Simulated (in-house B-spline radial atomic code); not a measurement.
RPA and G0W0 for the oganesson ion Og⁷⁺, [Rn] 5f14 6d10 7s1, highest spin, as one setting changes: the highest l of the empty states. Start: Hartree-Fock. A dash marks a level of low quasi-particle weight. Computed with an all-electron radial atomic-structure program (B-spline basis): all electrons, scalar-relativistic (spin-free one-electron X2C), finite nucleus, each spin shell either full or empty, empty states to the listed l with an (l + 1/2)⁻⁴ tail; G0W0 by contour deformation at full frequency.

The configuration is carried over from the isoelectronic series.

Without the two-electron picture change, the correlation of inner shells comes somewhat too large for so heavy an element.

```csv
highest l of the empty states,RPA summed (Eh),RPA extrapolated (Eh),G0W0 level (eV)
5,-8.8247,-10.759,7s up -108.03
6,-9.5539,-10.806,7s up -108.02
7,?,?,?
8,?,?,?
9,-10.334,-10.716,7s up -108.01
10,-10.422,-10.689,7s up -108.01
11,-10.479,-10.669,7s up -108.00
```

Problem. What belongs in the row for 8?

Solution. RPA summed (Eh): -10.193; RPA extrapolated (Eh): -10.752; G0W0 level (eV): 7s up -108.01.

Problem. What belongs in the row for 7?

Solution. RPA summed (Eh): -9.9572; RPA extrapolated (Eh): -10.782; G0W0 level (eV): 7s up -108.03.

Time and hardware: 7 timed runs behind this took 14 to 26 s of wall time each (median 20 s), on one thread (processor not recorded).
